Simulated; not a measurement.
Input (PBE0/def2-QZVPP):
A basis named .json is the Basis Set Exchange file of that set.

Input:
```yaml
crystal:
  periodic: [false, false, false]
  atoms:
    - {symbol: Mg, position_ang: [-0.00000000, -0.00000000, -0.75643864]}
    - {symbol: O, position_ang: [0.00000000, 0.00000000, 1.13465797]}
basis:
  gaussian:
    orbitals: def2-QZVPP.json
hamiltonian:
  xc: {name: PBE0}
magnetization: {spin_polarized: true, initial_magnetization: 2}
```

End of the output:

```
integrals: 0.03 GiB planned
550 factors; their error is unknown
mean field: 0.37 GiB planned
mean field evaluation 1: about -7482.0653 eV, gradient 2.8e1 eV
mean field evaluation 2: about -7457.5134 eV, gradient 7.5e1 eV
mean field evaluation 4: about -7485.2758 eV, gradient 7.6e-1 eV
mean field evaluation 8: about -7485.3246 eV, gradient 3.2e-2 eV
mean field evaluation 16: about -7484.7736 eV, gradient 6.7e0 eV
mean field -7485.32464839 eV, -275.0806070930 hartree, gradient 3.1e-5 eV, S^2 2.004706; 1 other end points of the search recorded, 0 dependent functions left out
reference -7485.32468164 eV, -275.0806083150 hartree; 11, 9 occupied and 109, 111 virtual orbitals, 550 factors
Total energy: -7485.32468164 eV, -275.0806083150 hartree
```

This is an excited triplet: at this geometry the singlet lies 0.07 eV lower at CCSD(T)/CBS(def2-TZVPPD,def2-QZVPPD).
